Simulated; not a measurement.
Species: Pm III. Configuration: [Xe] 4f5.

All-electron calculation, Dirac Kohn-Sham, BP86, spin-unpolarised, spherical densities, finite nucleus; open shells are shared between the two j in proportion to 2j + 1; Fermi nuclear charge, rms radius 4.962 fm. Program: a radial shooting solver on a logarithmic mesh with Libxc functionals.

Energy parts (eV):
part                      energy
total                 -272859.69
kinetic                295016.06
electron-nucleus      -666775.00
Hartree                105182.44
exchange-correlation    -6283.18

Orbitals (lengths in bohr, moments of r in powers of bohr; r(90%) holds 90 % of the orbital's charge):
1s1/2: occ. 2; eigenvalue (eV) -44994.60; r(90%) 0.0419; <r^4> 1.417e-06; <r> 0.02318; <r^2> 0.0007316
2s1/2: occ. 2; eigenvalue (eV) -7323.163; r(90%) 0.153; <r^4> 0.0002288; <r> 0.09845; <r^2> 0.01150
2p1/2: occ. 2; eigenvalue (eV) -6936.202; r(90%) 0.136; <r^4> 0.0001427; <r> 0.08244; <r^2> 0.008388
2p3/2: occ. 4; eigenvalue (eV) -6375.742; r(90%) 0.144; <r^4> 0.0001824; <r> 0.08896; <r^2> 0.009635
3s1/2: occ. 2; eigenvalue (eV) -1607.143; r(90%) 0.382; <r^4> 0.009085; <r> 0.2601; <r^2> 0.07745
3p1/2: occ. 2; eigenvalue (eV) -1441.101; r(90%) 0.375; <r^4> 0.008351; <r> 0.2498; <r^2> 0.07254
3p3/2: occ. 4; eigenvalue (eV) -1328.413; r(90%) 0.393; <r^4> 0.01005; <r> 0.2624; <r^2> 0.07982
3d3/2: occ. 4; eigenvalue (eV) -1039.605; r(90%) 0.366; <r^4> 0.007464; <r> 0.2339; <r^2> 0.06447
3d5/2: occ. 6; eigenvalue (eV) -1015.186; r(90%) 0.371; <r^4> 0.007904; <r> 0.2378; <r^2> 0.06652
4s1/2: occ. 2; eigenvalue (eV) -329.9561; r(90%) 0.852; <r^4> 0.2294; <r> 0.5929; <r^2> 0.3969
4p1/2: occ. 2; eigenvalue (eV) -266.7778; r(90%) 0.885; <r^4> 0.2655; <r> 0.6081; <r^2> 0.4209
4p3/2: occ. 4; eigenvalue (eV) -242.1846; r(90%) 0.927; <r^4> 0.3189; <r> 0.6367; <r^2> 0.4612
4d3/2: occ. 4; eigenvalue (eV) -138.2593; r(90%) 1.03; <r^4> 0.4791; <r> 0.6827; <r^2> 0.5412
4d5/2: occ. 6; eigenvalue (eV) -133.8909; r(90%) 1.04; <r^4> 0.5087; <r> 0.6929; <r^2> 0.5575
4f5/2: occ. 2.14286; eigenvalue (eV) -15.5288; r(90%) 1.81; <r^4> 6.099; <r> 1.025; <r^2> 1.418
4f7/2: occ. 2.85714; eigenvalue (eV) -15.0538; r(90%) 1.84; <r^4> 6.598; <r> 1.041; <r^2> 1.467
5s1/2: occ. 2; eigenvalue (eV) -55.0722; r(90%) 2.07; <r^4> 8.025; <r> 1.439; <r^2> 2.329
5p1/2: occ. 2; eigenvalue (eV) -38.1664; r(90%) 2.37; <r^4> 13.52; <r> 1.618; <r^2> 2.968
5p3/2: occ. 4; eigenvalue (eV) -34.8563; r(90%) 2.50; <r^4> 16.72; <r> 1.707; <r^2> 3.300

The highest occupied level is 4f7/2 at -15.054 eV. The density falls to 0.001 e/bohr^3 at r = 3.55 bohr.

Run time: the calculation behind this took 0.21 s of wall time on one thread (processor not recorded).
